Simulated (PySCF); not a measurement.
ClGe, charge +1, singlet, at a GFN2-xTB geometry (a state made from the parent by changing its charge); WB97X/def2-SVP, TDA run with PySCF.

Input for PySCF:
```python
from pyscf import gto, scf, dft, tdscf

mol = gto.M(
    atom='''
Cl   -0.00000000   -0.00000000   -1.31702698
Ge    0.00000000    0.00000000    0.69967058
''',
    basis='def2-svp',
    charge=1,
    verbose=3,
)

mf = dft.RKS(mol)
mf.xc = 'wb97x'
mf.kernel()
td = mf.TDA()
td.nstates = 10
td.kernel()
td.analyze()
```

What the program printed (banner, timings and long lists left out):

```
converged SCF energy = -2536.5640708088
Excitation energies (eV)
[ 5.68843773  5.68843773  5.7929032   5.99437139  5.99440282  7.6407899
  9.92506827  9.92506827 11.58257769 11.80229151]

** Singlet excitation energies and oscillator strengths **
Excited State   1:      5.68844 eV    217.96 nm  f=0.0677
Excited State   2:      5.68844 eV    217.96 nm  f=0.0677
Excited State   3:      5.79290 eV    214.03 nm  f=0.0000
Excited State   4:      5.99437 eV    206.83 nm  f=0.0000
Excited State   5:      5.99440 eV    206.83 nm  f=0.0000
Excited State   6:      7.64079 eV    162.27 nm  f=0.0687
Excited State   7:      9.92507 eV    124.92 nm  f=0.0085
Excited State   8:      9.92507 eV    124.92 nm  f=0.0085
Excited State   9:     11.58258 eV    107.04 nm  f=2.2241
Excited State  10:     11.80229 eV    105.05 nm  f=0.3724
```
